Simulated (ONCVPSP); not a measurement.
**plutonium (Pu): ONCV pseudisation with PBEsol, scalar-relativistic reference atom.**

plutonium (Pu), optimised norm-conserving Vanderbilt (ONCV), made with ONCVPSP 4.0.1 (PBEsol, scalar-relativistic). Core [Xe] 4f14 5d10, reference 5f6 6s2 6p6 7s2. Waves: 6s+7s: rc 2.50 bohr, ncon 5, nbas 8, qcut 5.1 1/bohr, 2 projectors; 6p: rc 2.05 bohr, ncon 4, nbas 7, qcut 4.3 1/bohr, 2 projectors, debl 2.8 Ha; d scattering state at 0.42 Ha: rc 2.55 bohr, ncon 4, nbas 8, qcut 4.4 1/bohr, 2 projectors, debl 3.3 Ha; 5f: rc 1.40 bohr, ncon 4, nbas 8, qcut 11.3 1/bohr, 1 projector. Local part: polynomial inside 1.00 bohr (lpopt 5, dvloc0 -1 Ha). Core correction: Teter function fitted to the true core (icmod 2), fcfact 1.2.

In the d channel the program set the typed energies aside and used 0.050, 3.350 Ha.

- Cutoffs needed: 51 Ha and 58 Ha (the cutoffs (Ha) at which the residual kinetic energy of the hardest occupied pseudo-wave falls to 1 and 0.1 mHa per electron)
- Ghost test: ghosts flagged at negative energy: s at -375.9 eV, p at -115.0 eV; GHOST(+) flagged for d at 30.3 eV; a true bound ghost makes a file unfit for plane-wave use
- Configuration tests: 1 of 4 tests not solved or not reliable
- rms error of d²Exc/dni dnj: 5.18 mHa without and 0.93 mHa with the model core

Time and hardware: the ONCVPSP run behind this took 8.5 s of wall time on one thread (processor not recorded).
